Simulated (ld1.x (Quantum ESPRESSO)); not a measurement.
## Pa (Z = 91): PAW pseudisation with PBE, scalar-relativistic reference atom.

Input for ld1.x (Quantum ESPRESSO) 7.5:

```
&input
   title='Pa', zed=91., rel=1, dft='PBE', iswitch=3,
   config='[Rn] 5f1 6d2 7s2 7p0',
   nld=4, rlderiv=4.10, eminld=-4.0, emaxld=5.0, deld=0.02
 /
 &inputp
   pseudotype=3, lpaw=.true., tm=.true., lloc=-2, rcloc=3.00,
   nlcc=.true., new_core_ps=.true.,
   which_augfun='BG', rmatch_augfun=1.50,
   file_pseudopw='Pa.UPF', file_wfcaegen='ae.wfc', file_wfcncgen='nc.wfc', file_beta='beta', file_chi='chi', file_wfcusgen='us.wfc'
 /
8
7S  1  0   2.00   0.00  3.55  3.80  0.0
7S  1  0   0.00   0.10  3.55  3.80  0.0
6P  2  1   6.00   0.00  2.80  3.30  0.0
7P  3  1   0.00   0.00  2.80  3.30  0.0
6D  3  2   2.00   0.00  2.80  3.20  0.0
6D  3  2   0.00   4.55  2.80  3.20  0.0
5F  4  3   1.00   0.00  1.75  1.95  0.0
5F  4  3   0.00   0.10  1.75  1.95  0.0
 &test
   configts(1)='5f1 6p6 6d2 7s2 7p0'
 /
```

Command:

```bash
ld1.x < Pa.in > Pa.out
```

The program printed (shortened: banner, matrices, multipoles, cross overlaps and the repeated all-electron block are left out):

```
[... start of the log left out ...]
     [... 1 repeated lines left out ...]
     WARNING: using Bloechl style augmentation functions is not a good idea, as analytical overlap are not implemented in pwscf: use BESSEL or GAUSS instead.
     Gaussians generated with zeta:    14.376736

     Estimated PAW energy = -969.527263 Ryd

     ------------------- End of pseudopotential generation -------------------

     Computing logarithmic derivative in   4.08740

       Warning: n=1, l=0 expected 0 nodes, found 1
       Setting wfc to zero for this iteration
       (This warning will only be printed once per wavefunction)

       Zero norm: self consistency problem; state:  4 (l=  0, j=0.0)

       Warning: n=4, l=3 expected 0 nodes, found 1
       Setting wfc to zero for this iteration
       (This warning will only be printed once per wavefunction)

       Zero norm: self consistency problem; state:  1 (l=  3, j=0.0)

       Warning: n=2, l=1 expected 0 nodes, found 1
       Setting wfc to zero for this iteration
       (This warning will only be printed once per wavefunction)

       Zero norm: self consistency problem; state:  2 (l=  1, j=0.0)

 %%%%%%%%%%%%%%%%%%%%%%%%%%%%%%%%%%%%%%%%%%%%%%%%%%%%%%%%%%%%%%%%%%%%%%%%%%%%%%
     Error in routine new_paw_hamiltonian (1):
     negative rho
 %%%%%%%%%%%%%%%%%%%%%%%%%%%%%%%%%%%%%%%%%%%%%%%%%%%%%%%%%%%%%%%%%%%%%%%%%%%%%%

     stopping ...
```

The run stopped because the pseudo-density turned negative during the self-consistent test, most likely because a state had been found with a wrong node count and its wave set to zero before.

The run took about 1.3 s on one core of a shared server CPU.
